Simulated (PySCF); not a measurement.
# Ionisation energy along the 15-electron series

Calculated with PySCF 2.14 and a two-component X2C-1e Hamiltonian (Gaussian nucleus, no Breit or QED terms), each ion in its own even-tempered basis scaled to its charge; GMP2 freezes 1s2 and drops the highest virtual spinors. Values in eV. NIST values: (m) measured, (s) semi-empirical, (t) theoretical.

```json
{"ion": "Am(80+)", "configuration": "[Ne] 3s2 3p3", "GHF (spin-free)": "11360.0", "GMP2 (spin-free)": "11360.8", "GHF (screened spin-orbit)": "11006.1", "GMP2 (screened spin-orbit)": "11006.9", "NIST": "11000 ± 150 (t)"}
{"ion": "Cm(81+)", "configuration": "[Ne] 3s2 3p3", "GHF (spin-free)": "11648.7", "GMP2 (spin-free)": "11649.4", "GHF (screened spin-orbit)": "11278.1", "GMP2 (screened spin-orbit)": "11278.9", "NIST": "11270 ± 160 (t)"}
{"ion": "Bk(82+)", "configuration": "[Ne] 3s2 3p3", "GHF (spin-free)": "11941.5", "GMP2 (spin-free)": "11942.3", "GHF (screened spin-orbit)": "11553.7", "GMP2 (screened spin-orbit)": "11554.5", "NIST": "11550 ± 170 (t)"}
```

Between Z = 95 and Z = 97 the GMP2 (screened spin-orbit) value grows as Z to the power 2.33.
